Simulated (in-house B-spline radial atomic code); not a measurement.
Orbital energies and mean radii along the 66-electron series, configuration [Kr] 4d10 4f14 5s2 5p4. The effective charge is n√(-2ε), a non-relativistic measure. Computed with an all-electron radial atomic-structure program (B-spline basis): non-relativistic Hartree-Fock, average of the configuration, point nuclei.

For ions that NIST doesn't list, the configuration is carried over from the isoelectronic series.

This level leaves out relativity, spin-orbit splitting included, which matters for heavy ions.

| ion | Z | energy of 4s (Eh) | mean radius of 4s (bohr) | energy of 5s (Eh) | mean radius of 5s (bohr) | effective charge of 4s |
| --- | --- | --- | --- | --- | --- | --- |
| Md35+ | 101 | -96.162 | 0.31846 | -47.485 | 0.59174 | 55.472 |
| No36+ | 102 | ? | ? | ? | ? | ? |
| Lr37+ | 103 | -103.42 | 0.31028 | -51.702 | 0.57267 | 57.527 |
| Rf38+ | 104 | -107.14 | 0.30634 | -53.873 | 0.56362 | 58.554 |
| Db39+ | 105 | ? | ? | ? | ? | ? |
| Sg40+ | 106 | -114.78 | 0.29876 | -58.335 | 0.54638 | 60.606 |
| Bh41+ | 107 | -118.7 | 0.2951 | -60.627 | 0.53816 | 61.631 |
| Hs42+ | 108 | -122.68 | 0.29153 | -62.96 | 0.5302 | 62.656 |
| Mt43+ | 109 | -126.72 | 0.28805 | -65.334 | 0.52249 | 63.68 |

Q: Fill in the row of No36+.

A: energy of 4s (Eh): -99.758; mean radius of 4s (bohr): 0.31432; energy of 5s (Eh): -49.573; mean radius of 5s (bohr): 0.58204; effective charge of 4s: 56.5.

Q: Fill in the row of Db39+.

A: energy of 4s (Eh): -110.93; mean radius of 4s (bohr): 0.3025; energy of 5s (Eh): -56.083; mean radius of 5s (bohr): 0.55486; effective charge of 4s: 59.58.

Q: How does the screening of 4s change?

A: Z less the effective charge goes from 45.53 at Z = 101 to 45.32 at Z = 109.

Time and hardware: 9 timed runs behind this took 0.06 to 0.23 s of wall time each (median 0.11 s), on one thread (processor not recorded).
